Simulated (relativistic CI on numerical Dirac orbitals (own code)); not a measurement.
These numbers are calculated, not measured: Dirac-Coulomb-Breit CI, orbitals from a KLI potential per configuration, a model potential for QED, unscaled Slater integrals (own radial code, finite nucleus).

The strongest absorption lines from the ground level of an ion, among the configurations computed and to levels below about 656 eV (vacuum wavelength in Å, gf): 21.797 (0.015), 25.108 (0.27), 26.264 (6.5), 27.409 (1.4), 28.243 (8.4e-05), 28.630 (8.4e-05), 29.408 (7.8e-06), 33.338 (1.2e-05).

Q: Which ion is it?
A. Bk39+
B. Db45+
C. Mt51+
D. Db47+

A: D. Db47+ has 58 electrons and the ground level 4s²4p⁶4d¹⁰4f¹² ³H6; the strongest line goes to 4s²4p⁶4d⁹4f¹³ ³G°5. The pattern of lines fixes the number of electrons, and along that sequence the line energies rise steadily with the charge (about as its square where n changes within one kind of shell, about linearly where n is kept but much faster in heavy ions where fine structure, which grows about as Z⁴, sets the gap, and irregularly where shells cross), which fixes Z. Configurations outside the model, such as inner-shell arrays, can give stronger lines. At this charge energies of transitions that change n are usually good to better than 1 %, and those within a shell (Δn = 0) to a few per cent.

LS names give the leading component of a level, which can be under half, so a name can repeat, a term be missing and a line seem to break the LS rules.

Run time: the run behind this took 1.7 s on one thread (processor not recorded).
